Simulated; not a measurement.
An input meant for [closo-1-(CN)B5H4]2- (CH4B5N²⁻) (charge -2, singlet; scaled by 1.05; with a point charge).

```yaml
crystal:
  periodic: [false, false, false]
  atoms:
    - {symbol: B, position_ang: [-0.120020, 0.467647, 1.078273]}
    - {symbol: B, position_ang: [0.433325, -1.093103, 0.115315]}
    - {symbol: B, position_ang: [0.580233, 0.536356, -0.535879]}
    - {symbol: B, position_ang: [-1.087370, -1.005311, 1.004399]}
    - {symbol: B, position_ang: [-1.070678, -0.074876, -0.493782]}
    - {symbol: C, position_ang: [1.550252, 1.433255, -1.432380]}
    - {symbol: N, position_ang: [2.300350, 2.126801, -2.125698]}
    - {symbol: H, position_ang: [0.046006, 1.294495, 2.050620]}
    - {symbol: H, position_ang: [1.243492, -2.082192, -0.033117]}
    - {symbol: H, position_ang: [-1.865081, -1.724103, 1.723356]}
    - {symbol: H, position_ang: [-2.010499, 0.121054, -1.351126]}
basis:
  gaussian: {orbitals: def2-mTZVPP, point_charges: [{charge: 1.00, position_ang: [6.050, 0.665, -0.485]}]}
total_charge: -2
hamiltonian: {xc: {name: HF}}
correlation: {method: mp2, frozen_orbitals: {B: 0}}
scf: {lower_state_search: light}
```

```sh
$ dft run in.yaml --threads 4 --pin off --events-out ev --progress --plain --max-ram 4787MiB
```

Output, abridged:

```
Functional definition: HF
Error: "frozen_orbitals" has no count for C
```

Task: What is wrong with this run?

Result: Frozen orbitals are typed for one element alone, and the program wants a count for each (the count typed has to fit that element's core, too). The input was rejected before any iteration.

Time and hardware: the run behind this (11 atoms in its input) lasted 0.05 s of wall time on 4 threads of Arm Neoverse V2. The host was shared, so the time is rough. The program was a development build.
